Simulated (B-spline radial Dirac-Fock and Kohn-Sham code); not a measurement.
**Pa³⁺: scattering cross sections and density moments**

System: protactinium as Pa³⁺, configuration [Rn] 5f2.

These are calculated numbers from a radial B-spline solver; the model is relativistic Hartree-Fock (Dirac-Fock) wave functions, averaged over the configuration.

- Sum of ⟨r⟩: 46.51 bohr
- Sum of ⟨r²⟩: 52.38 bohr²
- Sum of ⟨1/r⟩: 770.36 per bohr
- Langevin diamagnetic susceptibility: -41.5 × 10⁻⁶ cm³/mol
- Lamb shielding (α²/3)Σ⟨1/r⟩: 13670 ppm

Coherent scattering is the Thomson cross section weighted by f₀², without anomalous dispersion; incoherent scattering is Klein-Nishina weighted by S. The Lamb formula is the non-relativistic shielding expression. Electron correlation is left out.

```
hν (keV)  coherent (b)  incoherent (b)  incoherent per electron (b)
       1          5011          0.8152                      0.00926
       2          4655           2.631                       0.0299
      10          2120           15.41                        0.175
 17.4793          1214           22.44                        0.255
      30         609.1           28.92                        0.329
      50         294.9           33.80                        0.384
     100         96.61           35.84                        0.407
     500         5.355           24.70                        0.281
```

Incoherent scattering overtakes coherent scattering between 100 and 500 keV.
